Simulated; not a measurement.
Charge is removed step by step from the 3d level of Sb17+, starting from [Ar] 3d10 4s2 4p4. Method: scalar-relativistic Kohn-Sham, r2SCAN, spin-unpolarised, spherical densities, finite nucleus; meta-GGA in the generalised Kohn-Sham scheme; Fermi nuclear charge, rms radius 4.6802 fm; computed with a radial shooting solver on a logarithmic mesh with Libxc functionals. At the starting occupation the eigenvalue is -944.98 eV. Estimate the energy to remove one whole electron from this level, the eigenvalue at the end, and how far E(n) bends from a straight line.

Answer. Delta-SCF 978.29 eV; final eigenvalue -1012.8 eV; the deviation from the straight line is -8.477 eV at 0.5 electron removed, the largest on the grid computed. Slater's transition state (half an electron removed) gives 978.69 eV. Integrating minus the eigenvalue over the occupation (Janak's theorem) gives 978.76 eV. In this scalar-relativistic scheme the density is built from large components alone, so the theorem holds only approximately. The mean slope of the eigenvalue, de/dn, is 67.8 eV per electron.

Timing: 5 timed runs behind this took 0.09 s of wall time each, on one thread (processor not recorded).
